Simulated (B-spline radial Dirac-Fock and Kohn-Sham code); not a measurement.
**Subshell cross sections of Bk⁵⁺, photon energy 11000 eV**

System: Bk⁵⁺, configuration [Rn] 5f6.

Input of the calculation (task.json; shells as n, l, electrons):

```json
{"items": [{
  "Z": 97,
  "q": 5,
  "cfg": [[1, 0, 2], [2, 0, 2], [2, 1, 6], [3, 0, 2], [3, 1, 6], [3, 2, 10], [4, 0, 2], [4, 1, 6], [4, 2, 10], [4, 3, 14], [5, 0, 2], [5, 1, 6], [5, 2, 10], [5, 3, 6], [6, 0, 2], [6, 1, 6]],
  "A": 247,
  "rrms": 5.8153,
  "do": ["binding", "quiet", "photo"],
  "hv": [44.5, 50.3, 74.5, 244.0, 312.0, 335.0, 411.0, 1130.0, 1360.0, 2410.0, 2810.0, 3130.0, 6050.0, 11000.0, 14500.0, 16600.0, 32400.0, 42300.0, 62900.0, 70900.0, 92900.0, 101000.0, 107000.0, 125000.0]
}]}
```

Command: `python xray_run.py task.json out`

The computed values come from a radial B-spline solver: a relativistic central-field model (Hartree-Slater potential of the initial state, Latter tail, multipole expansion of the photon field, Dirac-Fock thresholds). The asymmetry parameter β is from the dipole term alone. Kinetic energies are from the vacuum level. Open shells are spread statistically over j, without multiplet splitting.

The last column is dσ/dΩ = σ/(4π) · [1 + β P₂(cos θ)] at θ = 0° from the polarisation vector of linearly polarised light.

```
  subshell  electrons  binding (eV)  kinetic (eV)  σ (kb)     β  dσ/dΩ (kb/sr)
   M1 (3s)          2        6629.8        4370.2    4.70  1.74           1.03
M2 (3p1/2)          2        6223.3        4776.7    7.06  1.55           1.44
M3 (3p3/2)          4        5060.9        5939.1    13.7  1.65           2.88
M4 (3d3/2)          4        4430.9        6569.1    10.7  1.33           1.98
M5 (3d5/2)          6        4205.2        6794.8    13.4  1.24           2.38
   N1 (4s)          2        1830.6        9169.4    1.50  1.78          0.333
N2 (4p1/2)          2        1643.8        9356.2    1.99  1.67          0.422
N3 (4p3/2)          4        1329.9        9670.1    3.57  1.76          0.784
N4 (4d3/2)          4        1034.8        9965.2    2.38  1.41          0.456
N5 (4d5/2)          6         978.2       10021.8    2.97  1.24          0.529
N6 (4f5/2)          6         587.9       10412.1   0.461  0.85         0.0679
N7 (4f7/2)          8         573.0       10427.0   0.547  0.81         0.0787
   O1 (5s)          2         479.5       10520.5   0.423  1.79         0.0938
O2 (5p1/2)          2         401.9       10598.1   0.518  1.68          0.110
O3 (5p3/2)          4         323.7       10676.3   0.898  1.78          0.199
O4 (5d3/2)          4         206.8       10793.2   0.504  1.42         0.0971
O5 (5d5/2)          6         194.9       10805.1   0.625  1.23          0.111
O6 (5f5/2)       2.57         71.58       10928.4  0.0281  0.84        0.00412
O7 (5f7/2)       3.43         69.87       10930.1  0.0329  0.80        0.00471
   P1 (6s)          2         123.6       10876.4  0.0962  1.79         0.0214
P2 (6p1/2)          2         96.64       10903.4   0.105  1.69         0.0224
P3 (6p3/2)          4         81.02       10919.0   0.173  1.78         0.0382
```

Branching ratios of the spin-orbit partners (statistical value in brackets): 3p 1.94 (2.00), 3d 1.25 (1.50), 4p 1.79 (2.00), 4d 1.25 (1.50), 4f 1.19 (1.33), 5p 1.74 (2.00), 5d 1.24 (1.50), 5f 1.17 (1.33), 6p 1.65 (2.00).

Run: 9.1 s of CPU time on 1 thread of Neoverse-V1 (shared host), peak memory 0.44 GiB.
